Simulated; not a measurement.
Numerical settings for the rutherfordium ion Rf4+, [Rn] 5f14. Calculated with a radial shooting solver on a logarithmic mesh with Libxc functionals: scalar-relativistic Kohn-Sham, BLYP, spin-unpolarised, spherical densities, finite nucleus; Fermi nuclear charge, rms radius 5.95 fm (estimated from 0.836 A^(1/3) + 0.57 fm). The defaults (mesh step 0.008 in ln r, mesh end at 40 bohr or more with all orbitals vanishing there, Anderson mixing 0.5 over 9 steps, residual threshold near 1e-9 with the energy settled to 1e-9 hartree or 1e-11 of itself, here a cap of 95 iterations) give E = -38459.574 hartree and 5f at -56.034 eV in 16 iterations. Run on one thread of a shared host, so times are rough (Intel(R) Xeon(R) Platinum 8488C): 0.32 s of CPU time, 0.32 s wall, 16 iterations on 2228 mesh points. Changes against that run (0 stands for a change within the tolerance of the run):

[
 {"setting": "mesh step in ln r 0.003", "iterations": "17", "converged": "yes", "E (mhartree)": "0", "e(5f) (meV)": "0", "CPU (s)": "0.89"},
 {"setting": "mesh step in ln r 0.12", "iterations": "4", "converged": "no", "E (mhartree)": "diverged", "e(5f) (meV)": "-", "CPU (s)": "0.02"},
 {"setting": "mesh step in ln r 0.2", "iterations": "4", "converged": "no", "E (mhartree)": "diverged", "e(5f) (meV)": "-", "CPU (s)": "0.02"},
 {"setting": "mesh end (bohr) 400", "iterations": "16", "converged": "yes", "E (mhartree)": "0", "e(5f) (meV)": "0", "CPU (s)": "0.33"},
 {"setting": "mesh end (bohr) 5", "iterations": "16", "converged": "yes", "E (mhartree)": "+0.219", "e(5f) (meV)": "+7.49", "CPU (s)": "0.33"},
 {"setting": "residual threshold 0.1", "iterations": "11", "converged": "yes", "E (mhartree)": "0", "e(5f) (meV)": "+0.969", "CPU (s)": "0.28"},
 {"setting": "residual threshold 1e-16", "iterations": "95", "converged": "no", "E (mhartree)": "0", "e(5f) (meV)": "0", "CPU (s)": "0.86"},
 {"setting": "mixing 1", "iterations": "14", "converged": "yes", "E (mhartree)": "0", "e(5f) (meV)": "0", "CPU (s)": "0.31"},
 {"setting": "linear mixing, mixing 0.2", "iterations": "90", "converged": "yes", "E (mhartree)": "0", "e(5f) (meV)": "0", "CPU (s)": "1.5"},
 {"setting": "linear mixing, mixing 0.05", "iterations": "95", "converged": "no", "E (mhartree)": "-35", "e(5f) (meV)": "-174", "CPU (s)": "2.2"},
 {"setting": "mixing history 3", "iterations": "18", "converged": "yes", "E (mhartree)": "0", "e(5f) (meV)": "0", "CPU (s)": "0.38"},
 {"setting": "iteration cap 2", "iterations": "2", "converged": "no", "E (mhartree)": "+6.62e+03", "e(5f) (meV)": "-6.31e+04", "CPU (s)": "0.06"}
]

No run marked as converged misses the energy by more than 1 mhartree. A mesh that ends early acts as a hard wall.
